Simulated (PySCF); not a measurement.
Positional isomers: benzene trifluoromethyl+silyl. Isolated molecules, 0 K electronic values unless said otherwise. Strings in code marks are SMILES.

The vertical ionisation energy (Delta-SCF) from two functionals at the same geometries (B3LYP-D3(BJ)/def2-SVP), both in PySCF: PBE-D3(BJ)/def2-TZVP and M06-2X/def2-TZVP. Delta-SCF ions had no search for a lower state. 

| species | M06-2X/def2-TZVP (eV) |
|---|---|
| `FC(c1ccc([SiH3])cc1)(F)F` | 9.84 |
| `FC(F)(F)c1cccc([SiH3])c1` | 9.78 |
| `c1([SiH3])c(cccc1)C(F)(F)F` | 9.75 |

**Question.** What does PBE-D3(BJ)/def2-TZVP give for each?

**Answer.** 
- `FC(c1ccc([SiH3])cc1)(F)F`: 9.40
- `FC(F)(F)c1cccc([SiH3])c1`: 9.40
- `c1([SiH3])c(cccc1)C(F)(F)F`: 9.38
Over these rows, drawn at random from the members with no instability flagged (it was tested for open shells, ions and some series alone), PBE minus M06-2X: mean -0.40 eV, from -0.44 eV to -0.37 eV.
